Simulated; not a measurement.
`CB([SiH3])Cl` + H₂O → `OB([SiH3])Cl` + CH₄ at 700 K and 1 bar (formal hydrolysis of a B–C bond).

Gas-phase electronic energies from the program, PBE0-D4/def2-TZVP geometries. CCSD(T)/CBS adds triple-zeta CCSD(T) − MP2 to the extrapolated MP2 energy (def2 sets, frozen cores). This one scheme is used for every species. One conformer a species, not always the lowest.

```
       species  CCSD(T)/CBS energy (Eh)  H − E (kJ/mol)  S (J/(mol·K))
`CB([SiH3])Cl`               -815.34368           248.3          471.5
           H₂O                -76.37941            80.5          218.4
`OB([SiH3])Cl`               -851.31256           183.6          427.0
           CH₄                -40.46206           145.9          224.0
```

H − E and S are ideal-gas, rigid-rotor, harmonic terms from PBE0-D4/def2-TZVP, for one conformer and one mirror image of each species. 1 Eh = 2625.50 kJ/mol, R = 8.31446 J/(mol·K).

Q: By hand: ΔE, ΔH, ΔS and ΔG.

A: ΔE = (-851.31256) + (-40.46206) − (-815.34368) − (-76.37941) = -0.05153 Eh = -135.3 kJ/mol. Δ(H − E) = 183.6 + 145.9 − 248.3 − 80.5 = 0.7, so ΔH = -134.6 kJ/mol. ΔS = 427.0 + 224.0 − 471.5 − 218.4 = -38.9 J/(mol·K). ΔG = -134.6 − 700 × (-38.9)/1000 = -107.4 kJ/mol.

Q: By hand: the equilibrium constant, and the temperature at which ΔG would vanish if ΔH and ΔS stayed fixed.

A: log₁₀ K = −ΔG/(RT ln 10) = 8.0. ΔG = 0 at ΔH/ΔS = 3460 K, far beyond where these terms or the molecules hold.

ΔH outweighs TΔS. A doubt of 5 kJ/mol in ΔE shifts log₁₀ K by 0.4 here. Other conformers and mirror images would add mixing entropy, several J/(mol·K) or more a flexible species. Modes under 60 cm⁻¹, often nearly free rotors, make the harmonic entropy too high. These are equilibria of isolated gas molecules and say nothing of rates. Largest T1 diagnostic: 0.013 (customary marks: 0.02 for closed shells, 0.045 for open ones).

Wall-clock times of runs on species here (3 to 10 atoms): PBE0-D4/def2-TZVP relaxation (4 runs), 0.8 s to 4.2 min each; PBE0-D4/def2-TZVP vibrational analysis (4 runs), 0.8 s to 7.9 min each. They ran on 2 threads of Arm Neoverse V2 (where recorded). Some hosts were shared, so the times are rough. The program was a development build.
